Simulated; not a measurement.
All-electron atom: Cn in [Rn] 5f14 6d9.75 7s2 7d0.25 (fractional occupations, a model configuration). Method: Dirac Kohn-Sham, LDA (Slater exchange, VWN5 correlation), spin-unpolarised, spherical densities, finite nucleus; open shells fill j = l - 1/2 first; Fermi nuclear charge, rms radius 6.07 fm (estimated from 0.836 A^(1/3) + 0.57 fm); computed with a radial shooting solver on a logarithmic mesh with Libxc functionals.

Normalised radial functions P(r) = r R(r) (large component), r in bohr:

```
   r/bohr * 7s1/2, o 6d5/2 (the largest magnitude, 0.829, reaches the edge; | marks zero, & curves that meet)
0.0009565                             o *
 0.001404                             o *
 0.002045                             o *
 0.003003                             o *
 0.004409                             o *
 0.006421                             o*
 0.009427                             &
  0.01373                            *|o
  0.02016                          *  |o
  0.02936                          *  |  o
   0.0431                             *    o
  0.06328                             |   *  o
  0.09216                             |   *o
   0.1353                          &  |
   0.1971                    o   *    |
   0.2893                           o |   *
   0.4248                             |     *     o
   0.6186                     *       |       o
   0.9083               o    *        |
    1.323  o                          |          *
    1.942      o                      |                       *
    2.851                 o           |                  *
    4.153                         o   |       *
    6.097                            o| *
     8.88                             &
    13.04                             &
    18.99                             &
    27.88                             &
    40.93                             &
    59.61                             &
```

7s1/2: eigenvalue -11.457 eV, 6 radial nodes at r = 0.0102, 0.0447, 0.117, 0.252, 0.511, 1.10 bohr, <r> = 2.42 bohr, 90 % of the charge inside 3.55 bohr. 6d5/2: eigenvalue -9.321 eV, 3 radial nodes at r = 0.121, 0.308, 0.724 bohr, <r> = 1.80 bohr, 90 % of the charge inside 2.76 bohr.

The run behind this needed 0.34 s of wall time on one thread (processor not recorded).
